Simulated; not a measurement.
Kr2+, configuration [Ar] 3d10 4s2 4p4. Calculated with a radial shooting solver on a logarithmic mesh with Libxc functionals: Dirac Kohn-Sham, LDA (Slater exchange, Perdew-Wang correlation), spin-unpolarised, spherical densities, finite nucleus; open shells fill j = l - 1/2 first; Fermi nuclear charge, rms radius 4.1884 fm.

Spin-orbit splittings of the eigenvalues, e(l+1/2) - e(l-1/2), with zeta = 2 splitting/(2l+1) and mean radii in bohr:

[
 {"shell": "2p", "occ.": "6", "splitting (eV)": "53.73", "zeta (eV)": "35.82", "<r> j=l-1/2": "0.1575", "<r> j=l+1/2": "0.1614"},
 {"shell": "3p", "occ.": "6", "splitting (eV)": "7.932", "zeta (eV)": "5.288", "<r> j=l-1/2": "0.5339", "<r> j=l+1/2": "0.5445"},
 {"shell": "3d", "occ.": "10", "splitting (eV)": "1.308", "zeta (eV)": "0.5232", "<r> j=l-1/2": "0.5528", "<r> j=l+1/2": "0.5567"},
 {"shell": "4p", "occ.": "4", "splitting (eV)": "0.8208", "zeta (eV)": "0.5472", "<r> j=l-1/2": "1.715", "<r> j=l+1/2": "1.746"},
 {"shell": "4d", "occ.": "0", "splitting (eV)": "0.05787", "zeta (eV)": "0.02315", "<r> j=l-1/2": "2.697", "<r> j=l+1/2": "2.710"},
 {"shell": "4f", "occ.": "0", "splitting (eV)": "0.0001022", "zeta (eV)": "0.00002920", "<r> j=l-1/2": "6.938", "<r> j=l+1/2": "6.938"},
 {"shell": "5p", "occ.": "0", "splitting (eV)": "0.1451", "zeta (eV)": "0.09673", "<r> j=l-1/2": "4.448", "<r> j=l+1/2": "4.510"}
]

Run time: the calculation behind this took 0.19 s on one thread of Intel Xeon Platinum 8259CL. The host was shared with other jobs, which can slow a run.
